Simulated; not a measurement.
A set of 12 reactions (hydrolysis), with CCSD(T)/CBS values in kJ/mol:

| reaction | ΔE |
| --- | --- |
| `OC1([SiH2]F)BC1` + H₂O → `OC1(O)BC1` + `F[SiH3]` | 68.0 |
| `CO[SiH](O)Cl` + H₂O → `CO[SiH](O)O` + HCl | -2.9 |
| `CC#C[O][GeH3]` + H₂O → `CC#CO` + `[OH][GeH3]` | 20.9 |
| `C[SiH](O)F` + H₂O → `O[SiH](O)F` + CH₄ | -115.9 |
| `BCC(C)O` + H₂O → `BCO` + `CCO` | 77.0 |
| `C[Se][In]([F])[F]` + H₂O → `[OH][In]([F])[F]` + `C[SeH]` | 99.1 |
| `CCCCCCCC` + H₂O → `CCCCO` + `CCCC` | 47.4 |
| `C[N]([GeH3])[InH2]` + H₂O → `[OH][GeH3]` + `C[NH][InH2]` | -1.5 |
| `[NH2][Cd][O][SiH3]` + H₂O → `[NH2][Cd][OH]` + `O[SiH3]` | 26.8 |
| `C=C=CF` + H₂O → `C=C=CO` + H–F | -18.6 |
| `O[SiH2]O[SiH](Cl)Cl` + H₂O → `O[SiH](Cl)Cl` + `O[SiH2]O` | 20.8 |
| `[NH2][AlH][CH2]C=[Se]` + H₂O → `[NH2][AlH][OH]` + `CC=[Se]` | -113.7 |

Calculated with an electronic-structure code (gas phase, PBE0-D4/def2-TZVP geometries, no zero-point term in ΔE). CCSD(T)/CBS is the MP2 limit (def2-TZVPP, def2-QZVPP) plus CCSD(T) − MP2 in def2-TZVPP, frozen cores. This one scheme is used for every species. Functionals use def2-TZVPP. B3LYP here is the variant with VWN-RPA as its local correlation; programs differ in this. Elements past krypton have def2 core potentials. For Cd, Ge, In, Se outer-core shells are correlated without core-valence functions, which leaves a few kJ/mol of doubt a bond. Scalar relativity is left out up to krypton. Each species was taken in one conformer, which may not be the lowest. Close contacts that the SMILES don't draw, and that count in the energies: O···B 1.68 Å in `BCO`.

Task: Give the mean, mean absolute and largest difference (level minus CCSD(T)/CBS, kJ/mol) for: PBE-D4, r2SCAN-D4, PBE0-D4, B3LYP-D4, ωB97X-V, B2PLYP, PBE, B3LYP, MP2/def2-TZVPP, CCSD(T)/def2-TZVPP, HF/def2-QZVPP, MP2/def2-QZVPP, HF/CBS(def2), MP2/CBS(def2). (An estimate is asked.)

Result: The calculation gave: 
```json
{"level": "PBE-D4", "mean": "-3.7", "mean absolute": "8.6", "largest": "-21.9"}
{"level": "r2SCAN-D4", "mean": "-5.4", "mean absolute": "6.8", "largest": "-14.7"}
{"level": "PBE0-D4", "mean": "-2.0", "mean absolute": "6.2", "largest": "-12.5"}
{"level": "B3LYP-D4", "mean": "-4.3", "mean absolute": "5.3", "largest": "-13.3"}
{"level": "ωB97X-V", "mean": "-6.2", "mean absolute": "6.9", "largest": "-14.7"}
{"level": "B2PLYP", "mean": "-8.1", "mean absolute": "8.5", "largest": "-16.0"}
{"level": "PBE", "mean": "-8.2", "mean absolute": "11.5", "largest": "-27.3"}
{"level": "B3LYP", "mean": "-11.3", "mean absolute": "12.3", "largest": "-25.3"}
{"level": "MP2/def2-TZVPP", "mean": "-1.0", "mean absolute": "2.3", "largest": "-5.3"}
{"level": "CCSD(T)/def2-TZVPP", "mean": "-3.5", "mean absolute": "4.0", "largest": "-7.2"}
{"level": "HF/def2-QZVPP", "mean": "-11.0", "mean absolute": "14.7", "largest": "-29.5"}
{"level": "MP2/def2-QZVPP", "mean": "1.1", "mean absolute": "2.5", "largest": "5.8"}
{"level": "HF/CBS(def2)", "mean": "-11.0", "mean absolute": "14.7", "largest": "-29.5"}
{"level": "MP2/CBS(def2)", "mean": "2.5", "mean absolute": "3.8", "largest": "8.0"}
```

The largest T1 diagnostic in the set is 0.018, for `[OH][In]([F])[F]` (customary mark 0.02).

CCSD(T)/CBS is a level of theory with its own doubt, and the functionals carry their triple-zeta basis error, so these figures describe this set and don't rank the functionals.

Wall-clock times of runs on species here (2 to 26 atoms): PBE-D4/def2-TZVPP single point (36 runs), 0.2 to 10 s each on 2 to 6 threads, plus one NVIDIA H100 GPU for 3 of the runs; B3LYP-D4/def2-TZVPP single point (36 runs), 0.25 to 12 s each on 2 to 6 threads, plus one NVIDIA H100 GPU for 3 of the runs; CCSD(T)/def2-QZVPP single point (11 runs), 0.75 s to 1.9 min each on 2 to 4 threads, plus one NVIDIA H100 GPU for 5 of the runs; wB97X-V/def2-TZVPP single point (36 runs), 0.4 to 19 s each on 2 to 6 threads, plus one NVIDIA H100 GPU for 3 of the runs; PBE0-D4/def2-TZVP relaxation (36 runs), 0.65 to 97 s each on 2 to 6 threads, plus one NVIDIA H100 GPU for 4 of the runs; PBE0-D4/def2-TZVP vibrational analysis (29 runs), 0.8 s to 6.6 min each on 2 to 4 threads, plus one NVIDIA H100 GPU for one of the runs. They ran on various AMD EPYC, Arm Neoverse and Intel Xeon processors (where recorded). Some hosts and some GPUs were shared with other jobs. The program was a development build.
